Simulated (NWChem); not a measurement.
System: CH3NO3Si; SMILES O[Si]1(O)N=CO1

Input file for NWChem:

```
start job
memory heap 200 mb stack 900 mb global 1100 mb
geometry units angstroms noautosym nocenter noautoz
  O      0.040301     1.358753    -1.301156
  Si    -0.068764     0.350077    -0.003881
  O     -0.029404     1.355013     1.300587
  N     -1.149858    -1.079212     0.028583
  C     -0.027992    -1.732066     0.008921
  O      1.123310    -0.976182    -0.029104
  H      0.183086     0.928131    -2.161460
  H     -0.356864     0.963826     2.129022
  H      0.112695    -2.833574     0.021463
end
basis spherical
  * library cc-pvtz
end
dft
  xc hfexch
  iterations 150
  semidirect filesize 400000000
end
property
  efieldgrad
end
task dft property
```

Coordinates come from a PBE-D3(BJ)/def2-SVP optimisation.

Vzz is the largest principal value of the second derivative of the potential at the nucleus (NWChem prints the opposite sign); η is the asymmetry. Non-relativistic.

Atoms are numbered as in the input.

Predict the main results of this run. (Hartree-Fock/cc-pVTZ.) Quantities: Vzz O1 (a.u.); η O1; Vzz O3 (a.u.); η O3; Vzz N4 (a.u.); η N4; Vzz O6 (a.u.); η O6.


- Vzz O1 (a.u.): 1.415
- η O1: 0.56
- Vzz O3 (a.u.): 1.410
- η O3: 0.55
- Vzz N4 (a.u.): -0.690
- η N4: 0.55
- Vzz O6 (a.u.): 1.353
- η O6: 0.51
